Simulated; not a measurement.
Reactions of `O[SiH2]C(F)Br`.

Gas-phase electronic energies from the program, PBE0-D4/def2-TZVP geometries. CBS: MP2 limit from def2 TZ/QZ plus the TZ coupled-cluster correction, frozen cores. This one scheme is used for every species. Functionals use def2-TZVPP. Elements past krypton have def2 core potentials. For Br, Ga, Ge, Sn, Te outer-core shells are correlated without core-valence functions, which leaves a few kJ/mol of doubt a bond. Scalar relativity is left out up to krypton. Each species was taken in one conformer, which may not be the lowest.

| reaction | ωB97M-V (kJ/mol) | PBE0-D4 (kJ/mol) | r2SCAN-D4 (kJ/mol) |
| --- | --- | --- | --- |
| `O[SiH2]C(F)Br` + HCl → `FC(Cl)Br` + silanol | 58 | 56 | 55 |
| `O[SiH2]C(F)Br` + `[SiH3][SnH3]` → `O[SiH2][SiH2][SnH3]` + `FCBr` | -8 | -24 | -17 |
| `O[SiH2]C(F)Br` + `F[SiH]1CO1` → `O[SiH2][SiH]1CO1` + `FC(F)Br` | 185 | 162 | 172 |
| `O[SiH2]C(F)Br` + `CN[SiH2]Cl` → `CN([SiH2]O)[SiH2]Cl` + `FCBr` | -79 | -77 | -77 |
| `O[SiH2]C(F)Br` + `OCF` → `O[SiH2]OCF` + `FCBr` | -116 | -110 | -116 |
| `O[SiH2]C(F)Br` → `FCBr` + `O[SiH]` | 165 | 178 | 186 |
| `O[SiH2]C(F)Br` + H₂Te → `O[SiH2]C(F)[TeH]` + HBr | -17 | -20 | -19 |
| `O[SiH2]C(F)Br` + `[OH][GaH][GeH3]` → `O[SiH2][GaH][OH]` + `F[CH]([GeH3])Br` | 42 | 40 | 41 |
| `O[SiH2]C(F)Br` + `CC(O)(F)F` → `O[SiH2]C(O)(F)F` + `CC(F)Br` | 19 | 19 | 19 |
| `O[SiH2]C(F)Br` + H₂ → `FC([SiH3])Br` + H₂O | 73 | 65 | 76 |

Give the CCSD(T)/CBS values in the same order. (Estimate.)

The program gave: 60, -14, 192, -79, -117, 173, -25, 41, 20, 70 kJ/mol.

Largest T1 diagnostic: 0.016, for `O[SiH]`.

Wall-clock times of runs on species here (2 to 14 atoms): PBE0-D4/def2-TZVPP single point (27 runs), 0.05 to 4.2 s each on 2 to 4 threads, plus one NVIDIA H100 GPU for one of the runs; CCSD(T)/def2-TZVPP single point (27 runs), 0.1 s to 4.1 min each on 2 to 4 threads, plus one NVIDIA H100 GPU for 2 of the runs. They ran on various AMD EPYC, Arm Neoverse and Intel Xeon processors (where recorded). Some hosts and some GPUs were shared, and the program was a development build.
